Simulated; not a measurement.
All-electron atom: Ts I in [Rn] 5f14 6d10 7s2 7p5 (a chosen configuration; the ground configuration is not known).

All-electron calculation, scalar-relativistic Kohn-Sham, BP86, spin-polarised, spherical densities, finite nucleus; open shells are filled with parallel spins first (spin-orbit coupling, left out, can overturn this in heavy ions); Fermi nuclear charge, rms radius 6.13 fm (estimated from 0.836 A^(1/3) + 0.57 fm). Program: a radial shooting solver on a logarithmic mesh with Libxc functionals.

Energy parts (hartree):
part                        energy
total                  -52892.8078
kinetic                 73101.5117
electron-nucleus      -143713.4820
Hartree                 18466.7316
exchange-correlation     -747.5691

Orbitals (lengths in bohr, moments of r in powers of bohr; r(max) is where P^2 peaks):
1s up: occ. 1; eigenvalue (hartree) -7985.415; r(max) 0.004617
1s down: occ. 1; eigenvalue (hartree) -7985.414; r(max) 0.004617
2s up: occ. 1; eigenvalue (hartree) -1663.927; r(max) 0.03127
2s down: occ. 1; eigenvalue (hartree) -1663.926; r(max) 0.03127
2p up: occ. 3; eigenvalue (hartree) -1206.299; r(max) 0.02996
2p down: occ. 3; eigenvalue (hartree) -1206.299; r(max) 0.02996
3s up: occ. 1; eigenvalue (hartree) -451.2479; r(max) 0.09150
3s down: occ. 1; eigenvalue (hartree) -451.2477; r(max) 0.09150
3p up: occ. 3; eigenvalue (hartree) -329.9595; r(max) 0.1018
3p down: occ. 3; eigenvalue (hartree) -329.9593; r(max) 0.1018
3d up: occ. 5; eigenvalue (hartree) -263.2174; r(max) 0.08482
3d down: occ. 5; eigenvalue (hartree) -263.2172; r(max) 0.08482
4s up: occ. 1; eigenvalue (hartree) -132.2544; r(max) 0.2033
4s down: occ. 1; eigenvalue (hartree) -132.2540; r(max) 0.2033
4p up: occ. 3; eigenvalue (hartree) -93.10088; r(max) 0.2318
4p down: occ. 3; eigenvalue (hartree) -93.10057; r(max) 0.2318
4d up: occ. 5; eigenvalue (hartree) -67.76880; r(max) 0.2351
4d down: occ. 5; eigenvalue (hartree) -67.76847; r(max) 0.2351
4f up: occ. 7; eigenvalue (hartree) -45.16139; r(max) 0.1973
4f down: occ. 7; eigenvalue (hartree) -45.16108; r(max) 0.1973
5s up: occ. 1; eigenvalue (hartree) -36.20797; r(max) 0.4030
5s down: occ. 1; eigenvalue (hartree) -36.20738; r(max) 0.4030
5p up: occ. 3; eigenvalue (hartree) -23.02191; r(max) 0.4683
5p down: occ. 3; eigenvalue (hartree) -23.02138; r(max) 0.4683
5d up: occ. 5; eigenvalue (hartree) -13.62615; r(max) 0.5136
5d down: occ. 5; eigenvalue (hartree) -13.62550; r(max) 0.5136
6s up: occ. 1; eigenvalue (hartree) -7.57942; r(max) 0.7830
6s down: occ. 1; eigenvalue (hartree) -7.57795; r(max) 0.7830
5f up: occ. 7; eigenvalue (hartree) -5.15559; r(max) 0.5554
5f down: occ. 7; eigenvalue (hartree) -5.15471; r(max) 0.5554
6p up: occ. 3; eigenvalue (hartree) -3.79350; r(max) 0.9536
6p down: occ. 3; eigenvalue (hartree) -3.79215; r(max) 0.9537
6d up: occ. 5; eigenvalue (hartree) -1.15139; r(max) 1.180
6d down: occ. 5; eigenvalue (hartree) -1.14732; r(max) 1.179
7s up: occ. 1; eigenvalue (hartree) -0.91336; r(max) 1.676
7s down: occ. 1; eigenvalue (hartree) -0.90078; r(max) 1.671
7p up: occ. 3; eigenvalue (hartree) -0.24002; r(max) 2.374
7p down: occ. 2; eigenvalue (hartree) -0.22139; r(max) 2.369

The highest occupied level is 7p down at -6.024 eV. Spin moment in Bohr magnetons: 1. Summed over all electrons, <r^2> = 97.32 bohr^2, which gives a Langevin (diamagnetic) susceptibility term of -77.1 x 10^-6 cm^3/mol. The spin density at the nucleus is -61.80 e/bohr^3 (1s -2.43, 2s 1.18, 3s 0.76, 4s 0.20, 5s 0.59, 6s 0.06, 7s -62.15). The electron density at the nucleus is 6.521e+07 e/bohr^3 (large components only). The density falls to 0.001 e/bohr^3 at r = 4.85 bohr.

The run behind this took 0.51 s of wall time on one thread of Arm Neoverse N1. The host was shared with other jobs.
